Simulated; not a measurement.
`CN[SiH2]F` + `OCO` → `COCO` + `N[SiH2]F`  (substitution at a C–N bond)

Computed with an electronic-structure code on PBE0-D4/def2-TZVP structures; ΔE is electronic, products minus reactants. CCSD(T)/CBS adds triple-zeta CCSD(T) − MP2 to the extrapolated MP2 energy (def2 sets, frozen cores). This one scheme is used for every species. DFT in def2-TZVPP. Each species was taken in one conformer, which may not be the lowest.

`CN[SiH2]F`:

```xyz
10

C     0.772   -1.171   -0.131
N     0.464    0.144    0.394
Si   -0.936    1.034    0.055
F    -0.960    1.725   -1.394
H     1.445   -1.138   -0.996
H     1.227   -1.805    0.635
H    -0.151   -1.660   -0.452
H     1.257    0.622    0.790
H    -1.024    2.137    1.038
H    -2.094    0.111    0.062
```

`OCO`:

Cartesian coordinates in Å:
```
O -0.711 0.869 -0.473
C -0.206 -0.354 -0.028
O 1.073 -0.246 0.523
H -0.778 1.456 0.287
H -0.220 -1.008 -0.907
H -0.824 -0.791 0.762
H 1.666 0.073 -0.164
```

`COCO`:

Z-matrix (Å, degrees):
```
C
O 1 1.410
H 1 1.090 2 107.2
H 1 1.098 2 110.9 3 118.9
H 1 1.094 2 111.6 3 -119.7
C 2 1.391 1 113.3 3 -179.1
O 6 1.398 2 113.5 1 -67.9
H 6 1.095 2 105.4 1 169.5
H 6 1.097 2 111.0 1 50.4
H 7 0.962 6 108.0 2 -64.4
```

`N[SiH2]F`:

```xyz
7

N    -0.819    0.455    0.469
Si    0.565   -0.179   -0.278
F     0.435   -1.711   -0.738
H    -1.627    0.739   -0.060
H    -1.052    0.245    1.425
H     1.677   -0.143    0.696
H     0.821    0.593   -1.514
```

| level | ΔE (kJ/mol) |
| --- | --- |
| PBE-D4 | 4.9 |
| PBE0-D4 | 5.4 |
| B2PLYP | 1.8 |
| PBE0 | 4.8 |
| HF/def2-TZVPP | -0.6 |
| MP2/def2-TZVPP | 4.2 |
| MP2/def2-QZVPP | 4.9 |
| CCSD/CBS(def2) | 4.1 |

(1) What does CCSD(T)/CBS give? (Estimate.)

Largest T1 diagnostic among the species: 0.011.

Results:

(1) The calculation gave: +3.8 kJ/mol. The listed levels differ from it by 1.1, 1.6, -2.0, 1.0, -4.4, 0.4, 1.1, 0.3 kJ/mol.

In def2-TZVPP, CCSD(T) changes the Hartree–Fock value by +3.3 kJ/mol (the triples alone add −0.3 kJ/mol) and MP2 changes it by +4.8 kJ/mol.

CCSD(T)/CBS has its own doubt, a few kJ/mol and more with outer-core shells, so smaller differences from it don't rank the levels.

Wall times of runs on species here (7 to 10 atoms): PBE-D4/def2-TZVPP single point (4 runs), 1.1 to 3.2 s each on 2 threads; PBE0-D4/def2-TZVPP single point (4 runs), 1 to 3.2 s each on 2 threads; CCSD(T)/def2-TZVPP single point (4 runs), 6.5 to 21 s each on 2 threads, plus one NVIDIA H100 GPU for 2 of the runs; CCSD(T)/def2-QZVPP single point (2 runs), 3.1 to 31 s each on one NVIDIA H100 GPU, with 2 threads; PBE0-D4/def2-TZVP relaxation (4 runs), 6 to 42 s each on 2 threads; PBE0-D4/def2-TZVP vibrational analysis (2 runs), 43 s to 3.2 min each on 2 threads. The processor was AMD EPYC 7R13 (where recorded). Some hosts and some GPUs were shared, and the program was a development build.
